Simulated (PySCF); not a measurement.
Precursor series Mo F-CH3. Isolated molecules, 0 K electronic values unless said otherwise. One relaxed conformer stands for each flexible species; it need not be the lowest.

Method: PBE-D3(BJ)/def2-TZVP // BP86-D3(BJ)/def2-SVP (PySCF 2.14.0). 

| species | coordination number | LUMO (eV) | HOMO (eV) | charge on the central atom (Mulliken) (e) |
|---|---|---|---|---|
| 0 of 6 F replaced by CH3 ([Mo(F)6]) | 6 | -6.35 | ___ | 1.81 |
| 1 of 6 F replaced by CH3 ([Mo(F)5(CH3)]) | 6 | -5.69 | -8.21 | 1.52 |
| 2 of 6 F replaced by CH3 ([Mo(F)4(CH3)2]) | ___ | -5.11 | -7.43 | ___ |
| 3 of 6 F replaced by CH3 | ___ | -4.38 | -7.17 | 1.23 |
| 5 of 6 F replaced by CH3 | 6 | -3.50 | ___ | 0.97 |
| 6 of 6 F replaced by CH3 ([Mo(CH3)6]) | 6 | -3.04 | -5.85 | ___ |

Task: Some entries are withheld; supply them.

Result: 
- 0 of 6 F replaced by CH3 ([Mo(F)6]), HOMO (eV): -10.68
- 2 of 6 F replaced by CH3 ([Mo(F)4(CH3)2]), coordination number: 6
- 2 of 6 F replaced by CH3 ([Mo(F)4(CH3)2]), charge on the central atom (Mulliken) (e): 1.33
- 3 of 6 F replaced by CH3, coordination number: 6
- 5 of 6 F replaced by CH3, HOMO (eV): -6.27
- 6 of 6 F replaced by CH3 ([Mo(CH3)6]), charge on the central atom (Mulliken) (e): 0.88
